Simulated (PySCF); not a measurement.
## A survey of $^{19}$F NMR shifts

PySCF 2.14.0 with density-fitted response routines calculation with structure optimised with GFN2-xTB and shieldings: GIAO PBE0/pcSseg-1; one computed conformer, non-relativistic Hamiltonian, one averaged value for each set of equivalent atoms, in vacuum.

Shieldings were converted by a linear fit to measured shifts: $^{19}$F: δ = 146.13 − 0.903σ +14.6 on sp3 carbon (rms 6.0 ppm, 223 shifts, 7.0 ppm with the 5 outliers that the fit left out vs CFCl3, solution or neat liquid). A few per cent of atoms miss by over 2 rms, more outside the fitted compound classes.

Question: Give the $^{19}$F shifts of `C#CC[C@@H](F)C(F)(F)F`, `C=C1C[C@@H](F)[C@](F)(CF)C1`.

Answer: 
| compound | environment | δ (ppm) |
| --- | --- | --- |
| [CH:1]#[C:2][CH2:3][C@@H:4]([F:5])[C:6]([F:7])([F:8])[F:9] | F7/8/9: fluorine of a CF3 group (×3) | -75.5 |
| [CH:1]#[C:2][CH2:3][C@@H:4]([F:5])[C:6]([F:7])([F:8])[F:9] | F5: fluorine on an sp3 carbon | -192.4 |
| [CH2:1]=[C:2]1[CH2:3][C@@H:4]([F:5])[C@:6]([F:7])([CH2:8][F:9])[CH2:10]1 | F7: fluorine on an sp3 carbon | -187.2 |
| [CH2:1]=[C:2]1[CH2:3][C@@H:4]([F:5])[C@:6]([F:7])([CH2:8][F:9])[CH2:10]1 | F5: fluorine on an sp3 carbon | -208.8 |
| [CH2:1]=[C:2]1[CH2:3][C@@H:4]([F:5])[C@:6]([F:7])([CH2:8][F:9])[CH2:10]1 | F9: fluorine on an sp3 carbon | -233.5 |

Question: Match the shifts 26.6, 10.4, -120.5, -196.0 ppm to `CCC(C)(C)P=C=C(C)F`, `CCc1ccsc1C(=O)F`, `Cc1cc(C(=O)F)sc1C`, `C[C@@H](F)c1coccc1=S`.

Answer: 26.6: CCc1ccsc1C(=O)F (fluorine bonded to C); 10.4: Cc1cc(C(=O)F)sc1C (fluorine bonded to C); -120.5: CCC(C)(C)P=C=C(C)F (vinylic fluorine); -196.0: C[C@@H](F)c1coccc1=S (fluorine on an sp3 carbon).

Cost: 6 timed runs behind this (PBE0/pcSseg-1 NMR shielding; inputs of 13 to 24 atoms) took 35 s to 1.8 min of wall time each (median 39 s), on one thread of Arm Neoverse V1 or Arm Neoverse V2 (where recorded). Some hosts were shared with other jobs.
